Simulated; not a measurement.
Values are calculated unless marked as measured or tabulated.
Db+, 104 electrons, occupied as [Rn] 5f14 6d2 7s2.

Code: a radial shooting solver on a logarithmic mesh with Libxc functionals. Model: Dirac Kohn-Sham, BLYP, spin-unpolarised, spherical densities, finite nucleus; open shells fill j = l - 1/2 first; Fermi nuclear charge, rms radius 5.96 fm (estimated from 0.836 A^(1/3) + 0.57 fm).

Energy parts (eV):
part                       energy
total                 -1080852.00
kinetic                1445661.19
electron-nucleus      -2902757.27
Hartree                 393074.76
exchange-correlation    -16830.69

Orbitals (lengths in bohr, moments of r in powers of bohr):
| orbital | occ. | eigenvalue (eV) | <1/r> | <r^4> | small-component weight |
|---|---|---|---|---|---|
| 1s1/2 | 2 | -161094.8 | 159.1 | 9.345e-08 | 1.75e-01 |
| 2s1/2 | 2 | -31746.43 | 41.68 | 0.00001173 | 4.24e-02 |
| 2p1/2 | 2 | -30827.21 | 41.91 | 6.342e-06 | 4.28e-02 |
| 2p3/2 | 4 | -23254.12 | 26.61 | 0.00001575 | 3.39e-02 |
| 3s1/2 | 2 | -8345.889 | 14.85 | 0.0004182 | 1.48e-02 |
| 3p1/2 | 2 | -7907.709 | 14.82 | 0.0003432 | 1.49e-02 |
| 3p3/2 | 4 | -6103.981 | 10.75 | 0.0006624 | 1.22e-02 |
| 3d3/2 | 4 | -5416.416 | 10.65 | 0.0004047 | 1.21e-02 |
| 3d5/2 | 6 | -5084.424 | 9.961 | 0.0004821 | 1.15e-02 |
| 4s1/2 | 2 | -2293.054 | 6.358 | 0.007999 | 5.65e-03 |
| 4p1/2 | 2 | -2084.221 | 6.263 | 0.007838 | 5.57e-03 |
| 4p3/2 | 4 | -1584.007 | 4.872 | 0.01391 | 4.54e-03 |
| 4d3/2 | 4 | -1256.439 | 4.703 | 0.01356 | 4.32e-03 |
| 4d5/2 | 6 | -1170.527 | 4.459 | 0.01568 | 4.09e-03 |
| 4f5/2 | 6 | -739.0682 | 4.233 | 0.01373 | 3.74e-03 |
| 4f7/2 | 8 | -714.5337 | 4.141 | 0.01470 | 3.65e-03 |
| 5s1/2 | 2 | -555.1631 | 2.912 | 0.1239 | 2.04e-03 |
| 5p1/2 | 2 | -465.7510 | 2.804 | 0.1394 | 1.94e-03 |
| 5p3/2 | 4 | -330.3962 | 2.264 | 0.2508 | 1.53e-03 |
| 5d3/2 | 4 | -199.8600 | 2.049 | 0.3637 | 1.30e-03 |
| 5d5/2 | 6 | -180.1440 | 1.948 | 0.4291 | 1.21e-03 |
| 5f5/2 | 6 | -32.8799 | 1.485 | 1.705 | 7.46e-04 |
| 5f7/2 | 8 | -29.5463 | 1.441 | 1.965 | 7.10e-04 |
| 6s1/2 | 2 | -91.1741 | 1.228 | 2.748 | 5.22e-04 |
| 6p1/2 | 2 | -62.7646 | 1.107 | 4.140 | 4.32e-04 |
| 6p3/2 | 4 | -40.0704 | 0.8720 | 9.349 | 2.89e-04 |
| 6d3/2 | 2 | -11.0772 | 0.5783 | 60.65 | 1.24e-04 |
| 6d5/2 | 0 | -9.7644 | 0.5352 | 82.22 | 1.05e-04 |
| 7s1/2 | 2 | -13.1038 | 0.4316 | 139.1 | 7.16e-05 |

The highest occupied level is 6d3/2 at -11.077 eV. The electron density at the nucleus is 1.879e+07 e/bohr^3.

Run time: the calculation behind this took 0.28 s of wall time on one thread (processor not recorded).
